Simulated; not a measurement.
`BSCB[SiH3]` → `BS[SiH2]BC`  (isomerisation)

Isolated molecules relaxed with PBE0-D4/def2-TZVP; ΔE leaves out vibrations. CCSD(T)/CBS adds triple-zeta CCSD(T) − MP2 to the extrapolated MP2 energy (def2 sets, frozen cores). DFT in def2-TZVPP. B3LYP here is the variant with VWN-RPA as its local correlation; programs differ in this. One conformer a species, not always the lowest.

```csv
level,ΔE (kJ/mol)
PBE-D4,-100.1
B3LYP-D4,-101.0
B2PLYP,-102.2
PBE,-99.5
B3LYP,-100.2
MP2/def2-TZVPP,-106.3
CCSD(T)/def2-TZVPP,-101.1
CCSD/CBS(def2),-103.2
```

Q: What does CCSD(T)/CBS give? (Best estimate.)

A: The calculation gave: -102.8 kJ/mol. The listed levels differ from it by 2.7, 1.8, 0.6, 3.3, 2.6, -3.5, 1.7, -0.4 kJ/mol.

Largest T1 diagnostic among the species: 0.014.

CCSD(T)/CBS has its own doubt, a few kJ/mol and more with outer-core shells, so smaller differences from it don't rank the levels.

Wall times of runs on species here (13 atoms): PBE-D4/def2-TZVPP single point (2 runs), 2.6 to 5.5 s each; CCSD(T)/def2-TZVPP single point (2 runs), 2.6 to 5.5 min each. They ran on 4 threads of Arm Neoverse N1 or Arm Neoverse V2. The hosts were shared, and the program was a development build.
